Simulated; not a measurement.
Reaction (formal exchange of groups at a C–B bond): `BCC(B)O` + CH₄ → `BC(O)CC` + BH₃

Program: an electronic-structure code. Geometries: PBE0-D4/def2-TZVP. ΔE: electronic, gas phase. CBS: MP2 limit from def2 TZ/QZ plus the TZ coupled-cluster correction, frozen cores. This one scheme is used for every species. DFT in def2-TZVPP. B3LYP here is the variant with VWN-RPA as its local correlation; programs differ in this. One conformer a species, not always the lowest. Close contacts that the SMILES don't draw, and that count in the energies: O···B 1.67 Å in `BC(O)CC`.

`BCC(B)O`:

Z-matrix (Å, degrees):
```
C
C 1 1.555
B 1 1.551 2 116.5
H 1 1.108 2 109.9 3 116.6
H 1 1.097 2 112.3 3 -128.0
O 2 1.412 1 111.5 3 -50.4
B 2 1.549 1 100.5 3 -170.2
H 2 1.100 1 107.4 3 71.4
H 3 1.201 1 122.6 2 9.8
H 3 1.196 1 119.6 2 -171.4
H 6 0.962 2 108.1 1 60.0
H 7 1.197 2 119.0 1 -75.6
H 7 1.195 2 120.2 1 97.7
```

CH₄:

Cartesian coordinates in Å:
```
C 0.000 0.000 0.000
H 0.976 -0.483 -0.039
H -0.195 0.502 -0.947
H -0.012 0.731 0.808
H -0.770 -0.750 0.178
```

`BC(O)CC`:

Cartesian coordinates in Å:
```
B -1.439 1.208 0.764
C -0.346 0.114 0.635
O 0.133 1.515 0.298
C -0.168 -0.783 -0.547
C 1.279 -1.132 -0.856
H -1.656 1.694 1.839
H -2.173 1.415 -0.157
H 0.182 -0.230 1.525
H 0.612 1.874 1.052
H -0.741 -1.693 -0.334
H -0.648 -0.320 -1.414
H 1.353 -1.793 -1.721
H 1.754 -1.638 -0.010
H 1.857 -0.231 -1.076
```

BH₃:

Z-matrix (Å, degrees):
```
B
H 1 1.193
H 1 1.193 2 120.0
H 1 1.193 2 120.0 3 180.0
```

| level | ΔE (kJ/mol) | difference from CCSD(T)/CBS |
| --- | --- | --- |
| PBE-D4 | 41.5 | 0.8 |
| r2SCAN-D4 | 44.1 | 3.4 |
| PBE0-D4 | 42.7 | 2.0 |
| B3LYP-D4 | 47.1 | 6.4 |
| ωB97X-V | 39.6 | -1.1 |
| ωB97M-V | 40.7 | 0.0 |
| B2PLYP | 42.8 | 2.1 |
| PBE | 42.0 | 1.3 |
| r2SCAN | 44.3 | 3.6 |
| PBE0 | 43.1 | 2.4 |
| B3LYP | 47.6 | 6.9 |
| HF/def2-TZVPP | 56.7 | 16.0 |
| MP2/def2-TZVPP | 34.6 | -6.1 |
| SCS-MP2/def2-TZVPP | 34.5 | -6.2 |
| CCSD/def2-TZVPP | 40.2 | -0.5 |
| CCSD(T)/def2-TZVPP | 37.0 | -3.7 |
| HF/def2-QZVPP | 57.3 | 16.6 |
| MP2/def2-QZVPP | 36.9 | -3.8 |
| SCS-MP2/def2-QZVPP | 37.1 | -3.6 |
| HF/CBS(def2) | 57.4 | 16.7 |
| MP2/CBS(def2) | 38.3 | -2.4 |
| CCSD/CBS(def2) | 43.9 | 3.2 |
| CCSD(T)/CBS | 40.7 | 0 |

Largest T1 diagnostic among the species: 0.011.

In def2-TZVPP, CCSD(T) changes the Hartree–Fock value by −19.8 kJ/mol (the triples alone add −3.2 kJ/mol) and MP2 changes it by −22.2 kJ/mol.

CCSD(T)/CBS has its own doubt, a few kJ/mol and more with outer-core shells, so smaller differences from it don't rank the levels.

Wall times of runs on species here (4 to 14 atoms): B97M-V/def2-TZVPP single point (2 runs), 1 to 1.1 s each on 2 threads; PBE-D4/def2-TZVPP single point (4 runs), 0.3 to 3 s each on 2 to 4 threads; r2SCAN-D4/def2-TZVPP single point (4 runs), 0.6 to 6 s each on 2 to 4 threads; CCSD(T)/def2-QZVPP single point (2 runs), 4.6 to 4.8 s each on 2 threads; PBE0-D4/def2-TZVP relaxation (4 runs), 0.85 to 81 s each on 2 to 4 threads; CCSD(T)/def2-TZVPP single point (4 runs), 0.55 s to 4.6 min each on 2 to 4 threads. They ran on Arm Neoverse V1 or Arm Neoverse V2 (where recorded). Some hosts were shared with other jobs. The program was a development build.
